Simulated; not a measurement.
Species: the mendelevium ion Md96+. Configuration: [He] 2s2 2p1.

Calculated with a radial shooting solver on a logarithmic mesh with Libxc functionals: scalar-relativistic Kohn-Sham, r2SCAN, spin-polarised, spherical densities, finite nucleus; open shells are filled with parallel spins first (spin-orbit coupling, left out, can overturn this in heavy ions); meta-GGA in the generalised Kohn-Sham scheme; Fermi nuclear charge, rms radius 5.89 fm (estimated from 0.836 A^(1/3) + 0.57 fm).

Energy parts (hartree):
total: -16391.7309
kinetic: 23081.6554
electron-nucleus: -39763.9173
Hartree: 414.4811
exchange-correlation: -123.9501

Orbitals (lengths in bohr, moments of r in powers of bohr; r(max) is where P^2 peaks):
| orbital | occ. | eigenvalue (hartree) | <r^4> | <1/r> | <r> | r(max) |
|---|---|---|---|---|---|---|
| 1s up | 1 | -5882.269 | 1.153e-07 | 147.1 | 0.01177 | 0.006765 |
| 1s down | 1 | -5880.687 | 1.151e-07 | 147.1 | 0.01177 | 0.006764 |
| 2s up | 1 | -1489.333 | 0.00001331 | 35.84 | 0.04810 | 0.04079 |
| 2s down | 1 | -1486.333 | 0.00001336 | 35.79 | 0.04814 | 0.04081 |
| 2p up | 1 | -1282.943 | 0.00001269 | 28.24 | 0.04560 | 0.03556 |
| 2p down | 0 | -1279.690 | 0.00001275 | 28.21 | 0.04565 | 0.03560 |
| 3s up | 0 | -619.5774 | 0.0003455 | 14.40 | 0.1156 | 0.1099 |
| 3s down | 0 | -616.8930 | 0.0003413 | 14.50 | 0.1151 | 0.1095 |
| 3p up | 0 | -559.2962 | 0.0003929 | 12.23 | 0.1177 | 0.1120 |
| 3p down | 0 | -556.1638 | 0.0003883 | 12.32 | 0.1172 | 0.1114 |

The highest occupied level is 2p up at -34911 eV. The density falls to 0.001 e/bohr^3 at r = 0.21 bohr.

Time and hardware: the run behind this took 0.09 s (wall time) on one thread (processor not recorded).
